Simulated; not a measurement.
Ga I, configuration [Ar] 3d10 4s2 4p1. Calculated with a radial shooting solver on a logarithmic mesh with Libxc functionals: Dirac Kohn-Sham, exchange-only PBE, spin-unpolarised, spherical densities, finite nucleus; open shells fill j = l - 1/2 first; Fermi nuclear charge, rms radius 3.9973 fm.

Normalised radial functions P(r) = r R(r) (large component), r in bohr:

```
   r/bohr * 4s1/2, o 4p3/2 (the largest magnitude, 0.7, reaches the edge; | marks zero, & curves that meet)
  0.00507                             o *
 0.006762                             o *
 0.009019                             o  *
  0.01203                             o  *
  0.01592                             o   *
  0.02123                             |o  *
  0.02831                             |o  *
  0.03776                             | o*
  0.05037                             | *o
  0.06718                            *|  o
  0.08889                         *   |   o
   0.1186                      *      |   o
   0.1581                      *      |   o
   0.2109                         *   |o
   0.2813                           o | *
   0.3722                       o     |        *
   0.4964                     o       |           *
   0.6621                        o    |      *
    0.883                         *   o
    1.178            *                |       o
    1.558   *                         |              o
    2.078  *                          |                  o
    2.772       *                     |                   o
    3.697                *            |                 o
    4.931                       *     |             o
    6.525                           * |        o
    8.703                             *   o
    11.61                             * o
```

4s1/2: eigenvalue -8.237 eV, 3 radial nodes at r = 0.0626, 0.259, 0.806 bohr, <r> = 2.36 bohr, 90 % of the charge inside 3.62 bohr. 4p3/2 (empty): eigenvalue -1.996 eV, 2 radial nodes at r = 0.235, 0.874 bohr, <r> = 3.69 bohr, 90 % of the charge inside 6.08 bohr.

Timing: the calculation behind this took 0.18 s of wall time on one thread (processor not recorded).
